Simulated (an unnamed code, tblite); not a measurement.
Removing and adding an electron: [Ni(dmso-O)(NH3)5]2+ (C₂H₂₁N₅NiOS²⁺). Charge 2, multiplicity 3. Geometry: r2SCAN-D4/def2-SVP. The unnamed code, gas phase; energy differences of separate SCF runs; the oxidised species is a doublet (the quartet lies 0.43 eV higher at PBE0-D4/def2-TZVP); the reduced species is a doublet (the quartet lies 0.26 eV higher at PBE0-D4/def2-TZVP).

Cartesian coordinates in Å:
```
Ni 0.1631 1.0396 0.2732
O 0.1795 -1.0353 -0.0600
S -0.7439 -1.9424 -0.9355
C -1.4278 -3.1574 0.2088
C 0.3880 -3.0136 -1.8418
H -1.9921 -3.9067 -0.3672
H -0.6036 -3.6256 0.7676
H -2.1133 -2.6277 0.8845
H 1.0840 -3.4802 -1.1287
H 0.9277 -2.3923 -2.5697
H -0.2006 -3.7735 -2.3780
N 0.2969 3.1177 0.7441
H 0.3156 3.7495 -0.0630
H 1.1398 3.3611 1.2741
H -0.4751 3.4658 1.3218
N 1.0618 1.2890 -1.6521
H 1.8039 1.9918 -1.7314
H 0.4424 1.4822 -2.4454
H 1.5132 0.3988 -1.8821
N -0.6437 0.5590 2.1912
H -0.4737 -0.4454 2.3032
H -1.6490 0.6775 2.3485
H -0.2075 1.0002 3.0069
N 2.0998 0.5859 1.0577
H 2.2793 0.7502 2.0528
H 2.9213 0.9733 0.5838
H 2.1672 -0.4301 0.9333
N -1.7794 1.3092 -0.5904
H -2.5586 1.3542 0.0742
H -2.0413 0.5572 -1.2376
H -1.8740 2.1680 -1.1426
```

The xTB rows come from tblite. LC-ωPBE has ω = 0.4 bohr⁻¹. B3LYP takes the VWN-RPA correlation. Single mean-field runs in def2-TZVP are fitted with def2-universal-jkfit.

```json
{"level": "GFN1-xTB", "−HOMO (eV)": "–", "vertical IE (eV)": "20.20", "−LUMO (eV)": "–", "vertical EA (eV)": "14.45", "HOMO–LUMO gap (eV)": "–", "IE − EA (eV)": "5.76", "remarks": "–"}
{"level": "GFN2-xTB", "−HOMO (eV)": "–", "vertical IE (eV)": "18.75", "−LUMO (eV)": "–", "vertical EA (eV)": "13.56", "HOMO–LUMO gap (eV)": "–", "IE − EA (eV)": "5.19", "remarks": "–"}
{"level": "B3LYP-D4/def2-TZVP", "−HOMO (eV)": "13.81", "vertical IE (eV)": "–", "−LUMO (eV)": "8.29", "vertical EA (eV)": "6.36", "HOMO–LUMO gap (eV)": "5.52", "IE − EA (eV)": "–", "remarks": "spin-contaminated (⟨S²⟩ 0.89) (+1 doublet)"}
{"level": "PBE0-D4/def2-TZVP", "−HOMO (eV)": "14.10", "vertical IE (eV)": "–", "−LUMO (eV)": "7.66", "vertical EA (eV)": "6.10", "HOMO–LUMO gap (eV)": "6.44", "IE − EA (eV)": "–", "remarks": "–"}
{"level": "LC-ωPBE/def2-TZVP", "−HOMO (eV)": "16.67", "vertical IE (eV)": "–", "−LUMO (eV)": "5.60", "vertical EA (eV)": "6.21", "HOMO–LUMO gap (eV)": "11.07", "IE − EA (eV)": "–", "remarks": "–"}
```

Run but left out: PBE-D4/def2-TZVP (charge +3 doublet: an occupied level 0.11 eV above an empty one); r2SCAN-D4/def2-TZVP, PBE0-D4/def2-TZVP (charge +3 doublet: ⟨S²⟩ 1.08 to 1.30, where a pure state has 0.75); PBE-D4/def2-TZVP, r2SCAN-D4/def2-TZVP, r2SCANh-D4/def2-TZVP (charge +1 doublet: ⟨S²⟩ 1.06 to 1.15, where a pure state has 0.75).   HOMO and LUMO are the levels of the spin that leaves or enters (xTB has no such levels and no spin-polarisation term). Other spin states of the ions may lie lower, which would lower the ionisation energy or raise the affinity. Raw xTB energy differences between charge states are shifted by several eV; the methods need an empirical correction for them.

Wall times with 31 atoms in the input: B3LYP-D4/def2-TZVP single point in the unnamed code (2 runs), 4.4 to 9.5 s each on one NVIDIA H100 GPU, with 2 threads; LC-wPBE/def2-TZVP single point in the unnamed code (2 runs), 5.5 to 16 s each on one NVIDIA H100 GPU, with 2 threads; PBE0-D4/def2-TZVP single point in the unnamed code (2 runs), 5.5 to 18 s each on one NVIDIA H100 GPU, with 2 threads. They ran on 2 threads of AMD EPYC 7R13, plus one NVIDIA H100 GPU. The times give a sense of scale, and aren't a controlled comparison. The hosts and some GPUs were shared, so the times are rough. The unnamed code was a development build.
